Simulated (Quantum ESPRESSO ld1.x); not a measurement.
Input file for ld1.x (Quantum ESPRESSO 7.5):

```
 &input
    zed=68.0,
    iswitch=1,
    rel=1,
    dft='REVPBE',
    config='[Kr] 4d10 4f8 5s2',
    verbosity='high',
    prefix='ld1',
    max_out_wfc=37,
    file_charge='ld1.rho',
 /
```

Command: `OMP_NUM_THREADS=1 ld1.x < ld1.in > ld1.out`

It prints (banner and zero overlaps left out):

```
     Program LD1 v.7.5 starts

     --------------------------- All-electron run ----------------------------

     scalar relativistic calculation

     atomic number is 68.00
     dft =REVPBE   lsd =0 sic =0 latt =0  beta=0.20 tr2=1.0E-14
     Exchange-correlation= REVPBE
                           (   1   4   4   4   0   0   0)
     mesh =2105 r(mesh) = 100.73490 a.u. xmin = -8.00 dx = 0.00800
     1 Ry =  13.60569312 eV, c = 137.03599908

     n l     nl                  e(Ry)          e(Ha)          e(eV)
     1 0     1S 1( 2.00)   -4235.015835726   -2117.507917863 -57620.3258319
     2 0     2S 1( 2.00)    -726.162760298    -363.081380149  -9879.9476740
     2 1     2P 1( 6.00)    -644.212804158    -322.106402079  -8764.9617193
     3 0     3S 1( 2.00)    -176.439651859     -88.219825929  -2400.5837579
     3 1     3P 1( 6.00)    -151.514389494     -75.757194747  -2061.4582872
     4 0     4S 1( 2.00)     -48.594106524     -24.297053262   -661.1565009
     4 1     4P 1( 6.00)     -40.315541864     -20.157770932   -548.5208907
     3 2     3D 1(10.00)    -120.352708388     -60.176354194  -1637.4820168
     4 2     4D 1(10.00)     -29.209391906     -14.604695953   -397.4140226
     4 3     4F 1( 8.00)     -16.818215957      -8.409107979   -228.8234852
     5 0     5S 1( 2.00)     -18.337907891      -9.168953945   -249.4999473

     final scf error:  5.0E-15 reached in  36 iterations

     Etot =  -26084.676395 Ry,  -13042.338197 Ha, -354900.102238 eV

     Ekin =   28292.795965 Ry,   14146.397982 Ha,  384943.099485 eV
     Encl =  -63032.617507 Ry,  -31516.308754 Ha, -857602.450541 eV
     Eh   =    9193.855379 Ry,    4596.927690 Ha,  125088.774910 eV
     Exc  =    -538.710232 Ry,    -269.355116 Ha,   -7329.526093 eV
```

Run on one thread of a shared host, so times are rough (Intel(R) Xeon(R) Processor @ 2.60GHz): 0.77 s of CPU time, 1.6 s wall, 36 iterations on 2105 mesh points.
